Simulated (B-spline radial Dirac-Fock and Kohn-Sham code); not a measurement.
Model: ΔSCF Dirac-Fock with Breit, self-energy and vacuum polarisation, finite nucleus, configuration average. Program: a radial atomic solver. Free neutral atoms.

Question: Order these X-ray lines by photon energy, lowest first.
A. Po Lγ5
B. Zr Kα2
C. Pd Kβ2''
D. Bk Lγ5
E. Au Lγ2
F. Fm Lβ3

Answer: E (13712.6 eV), A (15242.8 eV), B (15688.9 eV), F (22169.4 eV), D (22615.5 eV), C (24291.4 eV).

Values without a named source are computed, but for edge energies of neutral atoms, which are taken from tables.
